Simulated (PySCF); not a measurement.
A PySCF script (with the pyscf-properties extension) for the NMR shieldings of SMILES [SiH3]P([SiH3])[SiH2]C1CC1, C$_{3}$H$_{13}$PSi$_{3}$, on a PBE0-D3(BJ)/def2-SVP geometry:

```python
import basis_set_exchange as bse
import numpy as np
from pyscf import gto, dft
from pyscf.prop import nmr

atoms = """
Si    1.791057    1.170620    0.731098
P     1.737581   -0.365293   -0.921435
Si    2.573799   -2.081113    0.281598
Si   -0.448215   -0.926135   -0.735739
C    -1.502350    0.572058   -1.075397
C    -2.922445    0.634145   -0.564646
C    -1.880298    1.504785    0.052308
H     1.267407    2.467484    0.209467
H     0.996251    0.771307    1.935735
H     3.217163    1.351560    1.142369
H     4.043892   -1.875557    0.448001
H     2.335835   -3.344133   -0.480937
H     1.947854   -2.209775    1.635663
H    -0.696243   -2.025183   -1.719240
H    -0.783773   -1.429882    0.637314
H    -1.326522    1.052998   -2.044514
H    -3.305019   -0.208853    0.019616
H    -3.670569    1.097643   -1.213605
H    -1.542187    1.263060    1.064957
H    -1.900998    2.576190   -0.163453
"""
names = dict.fromkeys(["Si", "P", "C", "H"], "pcSseg-1")
basis = {el: gto.basis.parse(bse.get_basis(n, elements=[el], fmt="nwchem")) for el, n in names.items()}
mol = gto.M(atom=atoms, basis=basis, charge=0, verbose=0)
mf = dft.RKS(mol, xc="B3LYP")
mf.grids.level = 2
mf.grids.alignment = dft.numint.BLKSIZE   # the property module wants whole blocks of grid points
mf.conv_tol = 1e-9
mf.kernel()

calc = nmr.RKS(mf)   # GIAO
C = mf.mo_coeff
Co = C[:, mf.mo_occ > 0]
resp = mf.gen_response(singlet=True, hermi=2)
def vind(x):   # induced exchange potential for any number of trial vectors
    d = np.einsum("pi,xij,qj->xpq", C, 2 * x.reshape(-1, C.shape[1], Co.shape[1]), Co, optimize=True)
    return np.einsum("xpq,pi,qj->xij", resp(d - d.transpose(0, 2, 1)), C, Co, optimize=True).ravel()
mo1, _ = nmr.rhf.solve_mo1(calc, with_cphf=vind)
sigma = calc.kernel(mo1)
for i, s in enumerate(sigma):   # ppm
    w = np.linalg.eigvalsh((s + s.T) / 2)
    print("%2d %-2s iso %8.1f  s11 %8.1f  s22 %8.1f  s33 %8.1f" % (i, mol.atom_pure_symbol(i), w.mean(), *w))
```

**Question.** What does it print?

**Answer.** 
```
 0 Si iso    401.9  s11    357.4  s22    398.3  s33    450.1
 1 P  iso    643.5  s11    581.0  s22    663.3  s33    686.2
 2 Si iso    405.3  s11    357.3  s22    401.1  s33    457.4
 3 Si iso    353.0  s11    304.7  s22    346.7  s33    407.7
 4 C  iso    184.4  s11    153.2  s22    175.8  s33    224.3
 5 C  iso    174.4  s11    147.0  s22    168.0  s33    208.1
 6 C  iso    173.1  s11    143.5  s22    168.6  s33    207.3
 7 H  iso     27.1  s11     23.3  s22     25.9  s33     32.2
 8 H  iso     27.5  s11     24.3  s22     26.3  s33     31.8
 9 H  iso     27.3  s11     23.5  s22     25.0  s33     33.5
10 H  iso     27.3  s11     23.6  s22     24.7  s33     33.7
11 H  iso     27.4  s11     23.7  s22     24.9  s33     33.5
12 H  iso     27.6  s11     24.0  s22     26.3  s33     32.6
13 H  iso     26.8  s11     22.2  s22     25.7  s33     32.4
14 H  iso     28.0  s11     24.0  s22     28.3  s33     31.7
15 H  iso     31.7  s11     24.7  s22     28.8  s33     41.5
16 H  iso     31.1  s11     24.9  s22     29.0  s33     39.5
17 H  iso     30.7  s11     24.6  s22     26.4  s33     41.0
18 H  iso     31.1  s11     25.9  s22     28.8  s33     38.5
19 H  iso     30.7  s11     25.4  s22     26.4  s33     40.2
```

These numbers come from an equivalent density-fitted implementation of the same equations, which agrees with the script to about 0.01 ppm for H and up to a few tenths of a ppm for heavy atoms, so last digits may differ.

**Question.** Turn these shieldings into chemical shifts. δ = σ(ref) − σ, references computed at the same level: ²⁹Si (σref 337.86), ¹³C (σref 179.24), ¹H (σref 31.38) against TMS; ³¹P (σref 297.42) against H3PO4.

**Answer.** Averaging equivalent atoms: Si 3: -15.2; Si 0/2: -65.7; P 1: -346.1; C 5/6: 5.5; C 4: -5.2; H 7/8/9/10/11/12: 4.01; H 13/14: 4.00; H 17/19: 0.73; H 16/18: 0.29; H 15: -0.31 ppm. Experimental scales use liquid or dissolved standards, which lie at an offset from isolated H3PO4.

Size and cost of the density-fitted run: 212 basis functions, 31 s wall time on 1 thread of an Intel Xeon 6975P-C, shared host; peak memory 1.1 GiB.
